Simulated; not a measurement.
H$_{2}$S$_{2}$, charge +1, doublet, at a GFN2-xTB geometry (a state made from the parent by changing its charge; the spin is typed, not shown lowest).

The input:
Input:
```yaml
crystal:
  periodic: [false, false, false]
  atoms:
    - {symbol: S, position_ang: [-0.80955851, -0.03765018, 0.59460666]}
    - {symbol: S, position_ang: [0.80955851, 0.03765018, -0.59460666]}
    - {symbol: H, position_ang: [-1.71863123, -0.08126760, -0.40514565]}
    - {symbol: H, position_ang: [1.71863123, 0.08126760, 0.40514566]}
basis:
  gaussian:
    orbitals: cc-pVDZ
hamiltonian:
  xc: b3lyp
total_charge: 1
magnetization: {spin_polarized: true, initial_magnetization: 1}
```

**Question.** What does this run give for the total energy, number of basis functions, <S^2>?

**Answer.** 
The total energy is -797.2909 Eh and the number of basis functions comes out as 46. The <S^2> is 0.753.
